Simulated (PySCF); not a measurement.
An excited-state job on `FC1=C(OC[C@@H](F)Br)C1`.

Computed with TDDFT CAM-B3LYP/def2-SVPD, vertical, gas phase, core orbitals frozen in the response (PySCF 2.14.0, density-fitted response routines). Geometry: GFN2-xTB. The input is one job of a driver script: a line of settings, then coordinates in Å.

Command:
```bash
OMP_NUM_THREADS=1 python probes_run.py task.json out
```

Input:
```
{"job": {"kind": "uv", "xc": "CAM-B3LYP", "basis": "def2-SVPD", "nstates": 8, "ntriplets": 3}, "charge": 0, "multiplicity": 1}
F     -3.203981     1.711796    -0.268044
C     -2.241023     0.865418     0.056966
C     -1.099971     0.313209    -0.199204
O     -0.007208     0.159650    -0.951698
C      1.023648    -0.611721    -0.375582
C      1.909754     0.255870     0.516074
F      1.257606     0.606324     1.647404
Br     3.507294    -0.749720     1.022890
C     -1.829361    -0.196798     1.031576
H      0.615923    -1.439948     0.217172
H      1.620285    -1.004624    -1.202920
H      2.235650     1.173503     0.014772
H     -1.474685     0.085350     2.017907
H     -2.314607    -1.168782     1.010572
```

Output:
```
coarse grid: 61376 points
cycle   1  E = -3041.6632160437  dE =  6.295e-01  |g| = 7.918e-01  |ddm| = 5.514e+00
cycle   2  E = -3041.6096890086  dE =  5.353e-02  |g| = 1.005e+00  |ddm| = 2.140e+00
cycle   3  E = -3041.7892914440  dE = -1.796e-01  |g| = 7.984e-02  |ddm| = 1.089e+00
cycle   4  E = -3041.7902338436  dE = -9.424e-04  |g| = 3.447e-02  |ddm| = 1.434e-01
cycle   5  E = -3041.7904703300  dE = -2.365e-04  |g| = 1.486e-02  |ddm| = 6.340e-02
cycle   6  E = -3041.7905188477  dE = -4.852e-05  |g| = 4.463e-03  |ddm| = 2.409e-02
cycle   7  E = -3041.7905230139  dE = -4.166e-06  |g| = 1.041e-03  |ddm| = 7.586e-03
final grid: 130392 points
cycle   8  E = -3041.7904747317  dE = -5.231e-08  |g| = 1.283e-03  |ddm| = 5.239e-03
cycle   9  E = -3041.7904744564  dE =  2.753e-07  |g| = 1.729e-03  |ddm| = 3.608e-03
cycle  10  E = -3041.7904750687  dE = -6.122e-07  |g| = 1.585e-04  |ddm| = 2.015e-03
cycle  11  E = -3041.7904750742  dE = -5.535e-09  |g| = 3.167e-05  |ddm| = 2.193e-04
cycle  12  E = -3041.7904750748  dE = -6.130e-10  |g| = 1.680e-05  |ddm| = 1.495e-04
converged SCF energy = -3041.7904750748

Static polarisability (au): isotropic 85.714, principal 67.605 73.999 115.538

Singlet excitations
state   eV       nm        f      main configurations
  1   5.6594    219.1   0.01777   H->L 0.43, H->L+1 0.38, H->L+2 0.10
  2   6.1164    202.7   0.01261   H-1->L 0.64, H->L+1 0.12, H->L 0.11
  3   6.3073    196.6   0.02855   H-2->L 0.33, H->L 0.22, H-1->L 0.20
  4   6.3773    194.4   0.01849   H-2->L 0.57, H->L 0.17
  5   6.7967    182.4   0.08292   H->L+3 0.39, H->L+5 0.31, H->L+6 0.12
  6   7.1248    174.0   0.02234   H->L+5 0.34, H->L+3 0.22, H->L+4 0.16
  7   7.3524    168.6   0.00535   H->L+2 0.47, H->L+1 0.18, H->L+4 0.12
  8   7.3993    167.6   0.02207   H->L+4 0.38, H->L+3 0.12, H->L+7 0.11

Triplet excitations (Tamm-Dancoff, eV): 4.5665 5.4213 5.5144
```

The SCF starts on a coarse grid where the log names one; the energy can jump when the final grid takes over, and dE then counts from the start density on the new grid. H and L stand for HOMO and LUMO; the number after each pair is its weight.

Which computed singlet has the largest oscillator strength, and what do all of them sum to?

State 5 at 6.80 eV (182 nm), f = 0.083; the 8 states sum to 0.210.

Give S1 in cm⁻¹ and kJ/mol.

5.6594 eV × 8065.54 = 45646 cm⁻¹; × 96.485 = 546.0 kJ/mol.

Summary of the converged run: HOMO -8.05 eV, LUMO 0.16 eV; lowest singlet 5.66 eV; lowest triplet 4.57 eV (Tamm–Dancoff); mean polarisability 85.7 au.

 Relativistic effects, spin–orbit coupling among them, are left out although an element past zinc is present.

The run took 3.2 min (with the writing of density and orbital grids) on one thread of an Arm Neoverse V1, shared host with 32 logical CPUs at a one-minute load of 43, and the process peaked at 1.2 GiB of memory.

One conformer stands for the species.
Labels such as C1 count atoms from 1, the log's own numbers from 0.
